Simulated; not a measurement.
## Molecular dynamics of BF3H2

Input file:

```yaml
crystal:
  periodic: [false, false, false]
  atoms:
    - { symbol: B, position_ang: [0.010474, -0.170421, 0.053416] }
    - { symbol: H, position_ang: [0.009485, 0.192983, 1.357902] }
    - { symbol: F, position_ang: [1.164312, 0.132845, -0.556416] }
    - { symbol: F, position_ang: [-1.163115, 0.078665, -0.543114] }
    - { symbol: F, position_ang: [0.049883, -1.739032, 0.561809] }
    - { symbol: H, position_ang: [0.034859, -0.897641, 1.356803] }
basis:
  gaussian: { orbitals: def2-SVP }
hamiltonian:
  xc: revpbe
md:
  timestep: 0.5
  n_steps: 200
  ensemble: nve
  temperature: 100.0
  initial_velocities: maxwell_boltzmann
  seed: 4936
```

Launched with:

```bash
$ dft run input.yaml --threads 1 --pin off --max-ram 2048MiB --backend cpu --events-out ev --progress --plain --runs-dir out
```

It starts at the highest image of a converged band, a first-order saddle point between two minima.

Output, in part (one step line in 4, the closing report, with atoms numbered from 0):

```
md step     0: t =     0.00 fs  T =   100.0 K  F+E_penalty+E_count = -8851.83968861 eV  E_kin = 0.051704 eV  conserved = -8851.78798461 eV  (25 SCF iters)
md step     4: t =     2.00 fs  T =    89.7 K  F+E_penalty+E_count = -8851.83432804 eV  E_kin = 0.046360 eV  conserved = -8851.78796834 eV  (31 SCF iters)
md step     8: t =     4.00 fs  T =    66.2 K  F+E_penalty+E_count = -8851.82213845 eV  E_kin = 0.034205 eV  conserved = -8851.78793322 eV  (30 SCF iters)
md step    12: t =     6.00 fs  T =    45.5 K  F+E_penalty+E_count = -8851.81145222 eV  E_kin = 0.023542 eV  conserved = -8851.78790985 eV  (22 SCF iters)
md step    16: t =     8.00 fs  T =    38.6 K  F+E_penalty+E_count = -8851.80786504 eV  E_kin = 0.019949 eV  conserved = -8851.78791610 eV  (22 SCF iters)
md step    20: t =    10.00 fs  T =    42.7 K  F+E_penalty+E_count = -8851.81001848 eV  E_kin = 0.022077 eV  conserved = -8851.78794104 eV  (30 SCF iters)
md step    24: t =    12.00 fs  T =    46.9 K  F+E_penalty+E_count = -8851.81218469 eV  E_kin = 0.024229 eV  conserved = -8851.78795535 eV  (30 SCF iters)
md step    28: t =    14.00 fs  T =    45.0 K  F+E_penalty+E_count = -8851.81118750 eV  E_kin = 0.023249 eV  conserved = -8851.78793900 eV  (29 SCF iters)
md step    32: t =    16.00 fs  T =    44.9 K  F+E_penalty+E_count = -8851.81109738 eV  E_kin = 0.023196 eV  conserved = -8851.78790099 eV  (29 SCF iters)
md step    36: t =    18.00 fs  T =    64.5 K  F+E_penalty+E_count = -8851.82121769 eV  E_kin = 0.033347 eV  conserved = -8851.78787022 eV  (25 SCF iters)
md step    40: t =    20.00 fs  T =   118.8 K  F+E_penalty+E_count = -8851.84928406 eV  E_kin = 0.061408 eV  conserved = -8851.78787643 eV  (29 SCF iters)
md step    44: t =    22.00 fs  T =   206.7 K  F+E_penalty+E_count = -8851.89479716 eV  E_kin = 0.106870 eV  conserved = -8851.78792741 eV  (28 SCF iters)
md step    48: t =    24.00 fs  T =   312.1 K  F+E_penalty+E_count = -8851.94929912 eV  E_kin = 0.161348 eV  conserved = -8851.78795142 eV  (28 SCF iters)
md step    52: t =    26.00 fs  T =   432.2 K  F+E_penalty+E_count = -8852.01140103 eV  E_kin = 0.223482 eV  conserved = -8851.78791883 eV  (28 SCF iters)
md step    56: t =    28.00 fs  T =   579.1 K  F+E_penalty+E_count = -8852.08737550 eV  E_kin = 0.299401 eV  conserved = -8851.78797429 eV  (28 SCF iters)
md step    60: t =    30.00 fs  T =   732.7 K  F+E_penalty+E_count = -8852.16686803 eV  E_kin = 0.378836 eV  conserved = -8851.78803245 eV  (27 SCF iters)
md step    64: t =    32.00 fs  T =   867.6 K  F+E_penalty+E_count = -8852.23664166 eV  E_kin = 0.448573 eV  conserved = -8851.78806820 eV  (27 SCF iters)
md step    68: t =    34.00 fs  T =   967.4 K  F+E_penalty+E_count = -8852.28823946 eV  E_kin = 0.500201 eV  conserved = -8851.78803799 eV  (24 SCF iters)
md step    72: t =    36.00 fs  T =  1034.3 K  F+E_penalty+E_count = -8852.32284979 eV  E_kin = 0.534752 eV  conserved = -8851.78809768 eV  (24 SCF iters)
md step    76: t =    38.00 fs  T =  1047.8 K  F+E_penalty+E_count = -8852.32982980 eV  E_kin = 0.541731 eV  conserved = -8851.78809927 eV  (24 SCF iters)
md step    80: t =    40.00 fs  T =  1023.9 K  F+E_penalty+E_count = -8852.31733502 eV  E_kin = 0.529378 eV  conserved = -8851.78795729 eV  (24 SCF iters)
md step    84: t =    42.00 fs  T =  1016.7 K  F+E_penalty+E_count = -8852.31369810 eV  E_kin = 0.525686 eV  conserved = -8851.78801179 eV  (24 SCF iters)
md step    88: t =    44.00 fs  T =  1005.9 K  F+E_penalty+E_count = -8852.30809399 eV  E_kin = 0.520096 eV  conserved = -8851.78799771 eV  (24 SCF iters)
md step    92: t =    46.00 fs  T =   984.8 K  F+E_penalty+E_count = -8852.29716516 eV  E_kin = 0.509191 eV  conserved = -8851.78797368 eV  (24 SCF iters)
md step    96: t =    48.00 fs  T =   974.7 K  F+E_penalty+E_count = -8852.29190523 eV  E_kin = 0.503957 eV  conserved = -8851.78794854 eV  (23 SCF iters)
md step   100: t =    50.00 fs  T =   980.7 K  F+E_penalty+E_count = -8852.29511169 eV  E_kin = 0.507035 eV  conserved = -8851.78807632 eV  (25 SCF iters)
md step   104: t =    52.00 fs  T =   956.2 K  F+E_penalty+E_count = -8852.28235128 eV  E_kin = 0.494408 eV  conserved = -8851.78794321 eV  (26 SCF iters)
md step   108: t =    54.00 fs  T =   934.2 K  F+E_penalty+E_count = -8852.27094884 eV  E_kin = 0.483004 eV  conserved = -8851.78794484 eV  (26 SCF iters)
md step   112: t =    56.00 fs  T =   927.3 K  F+E_penalty+E_count = -8852.26741717 eV  E_kin = 0.479460 eV  conserved = -8851.78795732 eV  (24 SCF iters)
md step   116: t =    58.00 fs  T =   934.6 K  F+E_penalty+E_count = -8852.27116122 eV  E_kin = 0.483203 eV  conserved = -8851.78795834 eV  (24 SCF iters)
md step   120: t =    60.00 fs  T =   957.2 K  F+E_penalty+E_count = -8852.28281423 eV  E_kin = 0.494893 eV  conserved = -8851.78792170 eV  (24 SCF iters)
md step   124: t =    62.00 fs  T =   994.4 K  F+E_penalty+E_count = -8852.30221418 eV  E_kin = 0.514162 eV  conserved = -8851.78805172 eV  (24 SCF iters)
md step   128: t =    64.00 fs  T =  1002.2 K  F+E_penalty+E_count = -8852.30619609 eV  E_kin = 0.518182 eV  conserved = -8851.78801379 eV  (24 SCF iters)
md step   132: t =    66.00 fs  T =   996.0 K  F+E_penalty+E_count = -8852.30288590 eV  E_kin = 0.514946 eV  conserved = -8851.78793942 eV  (24 SCF iters)
md step   136: t =    68.00 fs  T =  1002.7 K  F+E_penalty+E_count = -8852.30645421 eV  E_kin = 0.518454 eV  conserved = -8851.78799995 eV  (24 SCF iters)
md step   140: t =    70.00 fs  T =   998.5 K  F+E_penalty+E_count = -8852.30425785 eV  E_kin = 0.516268 eV  conserved = -8851.78798960 eV  (24 SCF iters)
md step   144: t =    72.00 fs  T =   985.8 K  F+E_penalty+E_count = -8852.29764628 eV  E_kin = 0.509709 eV  conserved = -8851.78793678 eV  (24 SCF iters)
md step   148: t =    74.00 fs  T =   991.1 K  F+E_penalty+E_count = -8852.30039123 eV  E_kin = 0.512419 eV  conserved = -8851.78797176 eV  (25 SCF iters)
md step   152: t =    76.00 fs  T =   998.6 K  F+E_penalty+E_count = -8852.30437103 eV  E_kin = 0.516318 eV  conserved = -8851.78805266 eV  (25 SCF iters)
md step   156: t =    78.00 fs  T =   977.9 K  F+E_penalty+E_count = -8852.29353722 eV  E_kin = 0.505605 eV  conserved = -8851.78793206 eV  (25 SCF iters)
md step   160: t =    80.00 fs  T =   962.4 K  F+E_penalty+E_count = -8852.28561835 eV  E_kin = 0.497621 eV  conserved = -8851.78799759 eV  (25 SCF iters)
md step   164: t =    82.00 fs  T =   942.8 K  F+E_penalty+E_count = -8852.27545228 eV  E_kin = 0.487460 eV  conserved = -8851.78799270 eV  (25 SCF iters)
md step   168: t =    84.00 fs  T =   920.1 K  F+E_penalty+E_count = -8852.26367326 eV  E_kin = 0.475724 eV  conserved = -8851.78794889 eV  (24 SCF iters)
md step   172: t =    86.00 fs  T =   913.0 K  F+E_penalty+E_count = -8852.25992203 eV  E_kin = 0.472047 eV  conserved = -8851.78787482 eV  (25 SCF iters)
md step   176: t =    88.00 fs  T =   936.4 K  F+E_penalty+E_count = -8852.27214729 eV  E_kin = 0.484140 eV  conserved = -8851.78800742 eV  (25 SCF iters)
md step   180: t =    90.00 fs  T =   956.0 K  F+E_penalty+E_count = -8852.28222688 eV  E_kin = 0.494292 eV  conserved = -8851.78793515 eV  (25 SCF iters)
md step   184: t =    92.00 fs  T =   993.3 K  F+E_penalty+E_count = -8852.30157129 eV  E_kin = 0.513588 eV  conserved = -8851.78798292 eV  (27 SCF iters)
md step   188: t =    94.00 fs  T =  1027.4 K  F+E_penalty+E_count = -8852.31925085 eV  E_kin = 0.531205 eV  conserved = -8851.78804560 eV  (27 SCF iters)
md step   192: t =    96.00 fs  T =  1022.4 K  F+E_penalty+E_count = -8852.31664537 eV  E_kin = 0.528599 eV  conserved = -8851.78804673 eV  (25 SCF iters)
md step   196: t =    98.00 fs  T =   991.1 K  F+E_penalty+E_count = -8852.30037910 eV  E_kin = 0.512442 eV  conserved = -8851.78793758 eV  (25 SCF iters)
md step   200: t =   100.00 fs  T =   981.9 K  F+E_penalty+E_count = -8852.29569912 eV  E_kin = 0.507688 eV  conserved = -8851.78801127 eV  (25 SCF iters)
Total energy: -8852.29573277 eV, -325.3158678776 hartree
Atom 0 at    -0.015830     0.860649    -0.276621 Å, force    -0.410959    -0.236258    -0.776697 eV/Å
Atom 1 at    -0.087415     2.028573     0.096062 Å, force     0.143321    -0.449726     0.103833 eV/Å
Atom 2 at     1.154365     0.270609    -0.579192 Å, force    -0.553762     0.231783     0.342569 eV/Å
Atom 3 at    -1.150610     0.185837    -0.576987 Å, force     0.819609     0.335731     0.360775 eV/Å
Atom 4 at     0.058676    -2.576226     0.944512 Å, force     0.088555     0.061043    -0.568889 eV/Å
Atom 5 at     0.199925    -2.627980     0.012686 Å, force    -0.086764     0.057427     0.538409 eV/Å
Dipole moment:     0.060369     0.102352    -0.263308 e Å
```

All steps were run. The conserved energy stayed within 0.026 meV per atom of its start (net change -0.0043 meV per atom), so the integration is sound. The system heated up, since it started high on the potential surface and ran downhill. A run of 0.1 ps of so small a system gives no equilibrium averages. The orbitals stay closed-shell, which can raise the energy where a bond breaks towards radicals; this wasn't checked here.

The step under study would form B1–F5, H2–H6 and break B1–H2, F5–H6. These pairs go: B1–F5 1.65 → 3.65 Å, H2–H6 1.09 → 4.67 Å, B1–H2 1.35 → 1.23 Å, F5–H6 1.16 → 0.94 Å. In the last frame they stand as before the step (other bonds may differ from the relaxed reactants and products). It ends as BF2H + FH. Pairs count as bonded within 1.25 times the sum of covalent radii (0.12 Å more for H–H).

Last frame:

```xyz
6
Properties=species:S:1:pos:R:3
B -0.016 0.861 -0.277
H -0.087 2.029 0.096
F 1.154 0.271 -0.579
F -1.151 0.186 -0.577
F 0.059 -2.576 0.945
H 0.200 -2.628 0.013
```

Run time: 3.4 min on 1 thread of Arm Neoverse V2, with other jobs on the host, peak memory 0.1 GiB.
